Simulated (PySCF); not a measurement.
**Two-component Hartree-Fock for Ac⁵⁹⁺ (actinium, charge +59)**

Start: [Ar] 3d10 4s2. Calculated with PySCF 2.14 in an even-tempered Gaussian basis (18 s from 4.4 bohr⁻², ratio 2.6; 15 p from 5.7 bohr⁻², ratio 2.6; 10 d from 5.7 bohr⁻², ratio 2.6; 6 f from 5.9 bohr⁻², ratio 2.8): generalised Hartree-Fock with the X2C-1e Hamiltonian and a Gaussian nucleus; spin-orbit coupling (SO) screened by Boettger's factors.

```tsv
spinor shell	electrons	ε, screened SO (eV)	weight of nominal j (screened SO)	rms radius, screened SO (bohr)
1s1/2	2	-110921.0	1.000	0.0161
2s1/2	2	-23479.8	1.000	0.0648
2p1/2	2	-22735.4	1.000	0.0545
2p3/2	4	-19467.3	1.000	0.0636
3s1/2	2	-8363.4	1.000	0.163
3p1/2	2	-8034.0	1.000	0.155
3p3/2	4	-7244.2	1.000	0.171
3d3/2	4	-6746.3	1.000	0.148
3d5/2	6	-6581.7	1.000	0.152
4s1/2	2	-4090.7	1.000	0.323
```

```tsv
quantity	screened SO
E (hartree)	-22851.37884
M_J	0
⟨J²⟩	0.000
⟨L²⟩	0.144
⟨S²⟩	0.144
```

Breit and QED terms are absent; they matter most for the inner s and p1/2 levels.

Densities and radii are taken from the X2C orbitals without a picture-change correction, which distorts them close to the nucleus.
